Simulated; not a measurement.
C₁₀H₁₀O₂Ru⁻, that is Ru(C5H4Me)(CO)2(vinyl) with one electron more. The state is a doublet with charge -1. Geometry PBE-D4/def2-SVP, that of the neutral singlet; atoms count from 1.

```xyz
23

Ru   -0.015    0.058   -0.552
C     0.901    0.645    1.481
C     2.361    0.810    1.781
C    -0.012    1.673    1.084
C    -1.339    1.101    0.999
C    -1.244   -0.278    1.357
C     0.131   -0.576    1.632
H     2.935   -0.102    1.530
H     2.509    1.011    2.863
H     2.796    1.658    1.218
H     0.250    2.721    0.895
H    -2.258    1.635    0.730
H    -2.074   -0.993    1.371
H     0.530   -1.545    1.957
C     1.514   -0.622   -1.352
O     2.495   -1.045   -1.817
C    -0.398    1.071   -2.057
O    -0.644    1.746   -2.975
C    -1.054   -1.555   -1.348
C    -1.923   -1.614   -2.373
H    -0.860   -2.492   -0.786
H    -2.165   -0.747   -3.010
H    -2.434   -2.561   -2.629
```

In the def2 sets Ru takes a core potential; there is no spin–orbit coupling. The highest occupied level of the charge -1 doublet lies above zero (up to 2.19 eV). By energy differences it is unbound by 0.65 eV (vertical, against the charge 0 singlet, at PBE0-D4/def2-SVP) and held by the finite basis.

(1) Estimate the Mulliken populations from the PBE0/def2-SVP orbitals of the program.

(2) Where does the spin sit?

(3) And the Mayer bond orders between heavy atoms (over 0.3)?

Answers

(1) 
```tsv
atom	charge (e)	spin (α − β)	d electrons
Ru1	-0.61	0.37	7.16
C2	-0.15	0.10	–
C3	0.07	-0.02	–
C4	-0.07	0.01	–
C5	-0.05	0.06	–
C6	0.00	-0.02	–
C7	-0.08	0.00	–
H8	0.03	0.01	–
H9	0.01	0.00	–
H10	0.02	0.01	–
H11	0.00	0.00	–
H12	0.01	0.00	–
H13	0.02	0.00	–
H14	0.00	0.00	–
C15	0.14	0.21	–
O16	-0.16	0.05	–
C17	0.14	0.18	–
O18	-0.16	0.04	–
C19	-0.06	-0.02	–
C20	-0.13	0.01	–
H21	0.01	0.00	–
H22	0.03	0.00	–
H23	-0.02	0.00	–
```
Mulliken values depend strongly on the basis.

(2) Summed by element: Ru 0.37, C 0.53, H 0.02, O 0.08, of 1 unpaired in all. Largest on single atoms: Ru1 0.37, C15 0.21, C17 0.18.

(3) Ru1–C4 0.32 (2.30 Å); Ru1–C6 0.30 (2.29 Å); Ru1–C15 1.38 (1.85 Å); Ru1–C17 1.39 (1.85 Å); Ru1–C19 0.90 (2.08 Å); C2–C3 1.11 (1.50 Å); C2–C4 1.17 (1.43 Å); C2–C7 1.23 (1.45 Å); C4–C5 1.19 (1.45 Å); C5–C6 1.23 (1.43 Å); C6–C7 1.16 (1.43 Å); C15–O16 2.19 (1.17 Å); C17–O18 2.19 (1.17 Å); C19–C20 1.96 (1.35 Å).
